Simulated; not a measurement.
Isolated molecules relaxed with PBE0-D4/def2-TZVP; ΔE leaves out vibrations. CCSD(T)/CBS adds triple-zeta CCSD(T) − MP2 to the extrapolated MP2 energy (def2 sets, frozen cores). This one scheme is used for every species. Functionals use def2-TZVPP. For Ge outer-core shells are correlated without core-valence functions, which leaves a few kJ/mol of doubt a bond. Scalar relativity is left out up to krypton. Each species was taken in one conformer, which may not be the lowest.

Reaction (substitution at a C–Ge bond): `C=[CH][GeH2][CH]=C` + `BO` → `BOC=C` + `C=[CH][GeH3]`

```
       level  ΔE (eV)
   r2SCAN-D4     0.40
HF/CBS(def2)     0.32
```

Problem. What does CCSD(T)/CBS give? (Estimate.)

Solution. The calculation gave: +0.54 eV. The listed levels differ from it by -0.14, -0.22 eV.

Largest T1 diagnostic among the species: 0.014.

In def2-TZVPP, CCSD(T) changes the Hartree–Fock value by +0.19 eV (the triples alone add +0.02 eV) and MP2 changes it by +0.26 eV. The D4 term adds +0.07 eV with B3LYP and +0.04 eV with PBE0; it sums over pairs of atoms, weighted by their polarisabilities, and B3LYP, whose exchange is more repulsive, gets the larger term.

B3LYP here is the variant with VWN-RPA as its local correlation; programs differ in this.

CCSD(T)/CBS has its own doubt, a few kJ/mol and more with outer-core shells, so smaller differences from it don't rank the levels.

Wall-clock times of runs on species here (5 to 13 atoms): PBE0-D4/def2-TZVPP single point (4 runs), 0.65 to 4 s each; r2SCAN-D4/def2-TZVPP single point (4 runs), 1.2 to 6 s each; PBE0-D4/def2-TZVP vibrational analysis (3 runs), 13 s to 2 min each; CCSD(T)/def2-TZVPP single point (4 runs), 2.5 s to 4.4 min each. They ran on 2 to 4 threads of Intel Xeon Platinum 8375C (where recorded). Some hosts were shared, and the program was a development build.
